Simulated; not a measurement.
Geometry optimisation, DFT PBE, scalar-relativistic, plane waves, PAW.

input.yaml

```yaml
crystal:
  lattice:
    - [11.426845584, 0.0, 0.0]
    - [0.0, 11.426845584, 0.0]
    - [0.0, 0.0, 18.06]
  atoms:
    - { symbol: Al, position: [0.125, 0.125, 0.33222591] }
    - { symbol: Al, position: [0.375, 0.125, 0.33222591] }
    - { symbol: Al, position: [0.625, 0.125, 0.33222591] }
    - { symbol: Al, position: [0.875, 0.125, 0.33222591] }
    - { symbol: Al, position: [0.125, 0.375, 0.33222591] }
    - { symbol: Al, position: [0.375, 0.375, 0.33222591] }
    - { symbol: Al, position: [0.625, 0.375, 0.33222591] }
    - { symbol: Al, position: [0.875, 0.375, 0.33222591] }
    - { symbol: Al, position: [0.125, 0.625, 0.33222591] }
    - { symbol: Al, position: [0.375, 0.625, 0.33222591] }
    - { symbol: Al, position: [0.625, 0.625, 0.33222591] }
    - { symbol: Al, position: [0.875, 0.625, 0.33222591] }
    - { symbol: Al, position: [0.125, 0.875, 0.33222591] }
    - { symbol: Al, position: [0.375, 0.875, 0.33222591] }
    - { symbol: Al, position: [0.625, 0.875, 0.33222591] }
    - { symbol: Al, position: [0.875, 0.875, 0.33222591] }
    - { symbol: Al, position: [0.0, 0.0, 0.4440753] }
    - { symbol: Al, position: [0.25, 0.0, 0.4440753] }
    - { symbol: Al, position: [0.5, 0.0, 0.4440753] }
    - { symbol: Al, position: [0.75, 0.0, 0.4440753] }
    - { symbol: Al, position: [0.0, 0.25, 0.4440753] }
    - { symbol: Al, position: [0.25, 0.25, 0.4440753] }
    - { symbol: Al, position: [0.5, 0.25, 0.4440753] }
    - { symbol: Al, position: [0.75, 0.25, 0.4440753] }
    - { symbol: Al, position: [0.0, 0.5, 0.4440753] }
    - { symbol: Al, position: [0.25, 0.5, 0.4440753] }
    - { symbol: Al, position: [0.5, 0.5, 0.4440753] }
    - { symbol: Al, position: [0.75, 0.5, 0.4440753] }
    - { symbol: Al, position: [0.0, 0.75, 0.4440753] }
    - { symbol: Al, position: [0.25, 0.75, 0.4440753] }
    - { symbol: Al, position: [0.5, 0.75, 0.4440753] }
    - { symbol: Al, position: [0.75, 0.75, 0.4440753] }
    - { symbol: Al, position: [0.125, 0.125, 0.5559247] }
    - { symbol: Al, position: [0.375, 0.125, 0.5559247] }
    - { symbol: Al, position: [0.625, 0.125, 0.5559247] }
    - { symbol: Al, position: [0.875, 0.125, 0.5559247] }
    - { symbol: Al, position: [0.125, 0.375, 0.5559247] }
    - { symbol: Al, position: [0.375, 0.375, 0.5559247] }
    - { symbol: Al, position: [0.625, 0.375, 0.5559247] }
    - { symbol: Al, position: [0.875, 0.375, 0.5559247] }
    - { symbol: Al, position: [0.125, 0.625, 0.5559247] }
    - { symbol: Al, position: [0.375, 0.625, 0.5559247] }
    - { symbol: Al, position: [0.625, 0.625, 0.5559247] }
    - { symbol: Al, position: [0.875, 0.625, 0.5559247] }
    - { symbol: Al, position: [0.125, 0.875, 0.5559247] }
    - { symbol: Al, position: [0.375, 0.875, 0.5559247] }
    - { symbol: Al, position: [0.625, 0.875, 0.5559247] }
    - { symbol: Al, position: [0.875, 0.875, 0.5559247] }
    - { symbol: Al, position: [0.0, 0.0, 0.66777409] }
    - { symbol: Al, position: [0.25, 0.0, 0.66777409] }
    - { symbol: Al, position: [0.5, 0.0, 0.66777409] }
    - { symbol: Al, position: [0.75, 0.0, 0.66777409] }
    - { symbol: Al, position: [0.0, 0.25, 0.66777409] }
    - { symbol: Al, position: [0.37324974, 0.37412487, 0.76843854] }
    - { symbol: Al, position: [0.5, 0.25, 0.66777409] }
    - { symbol: Al, position: [0.75, 0.25, 0.66777409] }
    - { symbol: Al, position: [0.0, 0.5, 0.66777409] }
    - { symbol: Al, position: [0.25, 0.5, 0.66777409] }
    - { symbol: Al, position: [0.5, 0.5, 0.66777409] }
    - { symbol: Al, position: [0.75, 0.5, 0.66777409] }
    - { symbol: Al, position: [0.0, 0.75, 0.66777409] }
    - { symbol: Al, position: [0.25, 0.75, 0.66777409] }
    - { symbol: Al, position: [0.5, 0.75, 0.66777409] }
    - { symbol: Al, position: [0.75, 0.75, 0.66777409] }
    - { symbol: Al, position: [0.25, 0.25, 0.66777409] }
basis:
  ecutwfc: 420.0
kpoints:
  mp_grid: { grid: [3, 3, 1] }
hamiltonian:
  xc: pbe
scf:
  occupations: { method: gaussian, width: 0.1 }
  lower_state_search: "off"
relax:
  f_tol: 0.02
  max_steps: 60
  adjacent_minimum: "off"
  constraints: [{ sites: [0, 1, 2, 3, 4, 5, 6, 7, 8, 9, 10, 11, 12, 13, 14, 15] }]
```

Run as:

```bash
$ dft run input.yaml --threads 8 --pin off --max-ram 20480MiB --backend cpu --events-out ev --progress --plain --runs-dir out
```

Problem. Where does it end, and by what steps?

Solution. The forces met the threshold. The force dipped under the threshold on the way, but the program's further checks kept it going. Limits of this set-up: thin slab, slab without dipole correction. After 5 steps the energy has fallen by 0.110 eV; Al54 moved furthest, 0.25 Å.

```tsv
step	energy less start (eV)	largest force component (eV/Å)	accepted
0	0.0000	0.186	yes
1	-0.0679	0.151	yes
2	-0.0893	0.163	yes
3	-0.1081	0.063	yes
4	-0.1098	0.010	yes
5	-0.1098	0.010	yes
```

```xyz
65
Lattice="11.4268 0.0000 0.0000 0.0000 11.4268 0.0000 0.0000 0.0000 18.0600" Properties=species:S:1:pos:R:3
Al 1.428 1.428 6.000
Al 4.285 1.428 6.000
Al 7.142 1.428 6.000
Al 9.998 1.428 6.000
Al 1.428 4.285 6.000
Al 4.285 4.285 6.000
Al 7.142 4.285 6.000
Al 9.998 4.285 6.000
Al 1.428 7.142 6.000
Al 4.285 7.142 6.000
Al 7.142 7.142 6.000
Al 9.998 7.142 6.000
Al 1.428 9.998 6.000
Al 4.285 9.998 6.000
Al 7.142 9.998 6.000
Al 9.998 9.998 6.000
Al 0.004 0.004 8.023
Al 2.865 0.009 8.038
Al 5.705 0.009 8.038
Al 8.566 0.004 8.023
Al 0.009 2.865 8.038
Al 2.868 2.868 8.075
Al 5.702 2.868 8.075
Al 8.561 2.865 8.038
Al 0.009 5.705 8.038
Al 2.868 5.702 8.075
Al 5.702 5.702 8.075
Al 8.561 5.705 8.038
Al 0.004 8.566 8.023
Al 2.865 8.561 8.038
Al 5.705 8.561 8.038
Al 8.566 8.566 8.023
Al 1.415 1.416 10.024
Al 4.285 1.435 10.079
Al 7.154 1.416 10.023
Al 9.998 1.427 10.022
Al 1.435 4.285 10.079
Al 4.285 4.285 10.226
Al 7.135 4.285 10.079
Al 9.999 4.285 10.035
Al 1.415 7.155 10.024
Al 4.285 7.135 10.079
Al 7.155 7.155 10.023
Al 9.998 7.143 10.022
Al 1.427 9.998 10.022
Al 4.285 9.999 10.035
Al 7.142 9.998 10.022
Al 9.998 9.998 10.012
Al -0.002 -0.002 12.048
Al 2.855 -0.038 12.080
Al 5.715 -0.039 12.080
Al 8.572 -0.002 12.048
Al -0.038 2.855 12.080
Al 4.287 4.286 13.625
Al 5.837 2.732 12.127
Al 8.609 2.855 12.080
Al -0.038 5.715 12.080
Al 2.732 5.837 12.127
Al 5.838 5.838 12.127
Al 8.609 5.715 12.080
Al -0.002 8.572 12.048
Al 2.855 8.609 12.080
Al 5.715 8.609 12.080
Al 8.572 8.572 12.048
Al 2.733 2.733 12.127
```

Whether the end is a true minimum wasn't checked by a vibrational analysis.

Time of the run: 77 s on 8 CPU threads of a shared host.
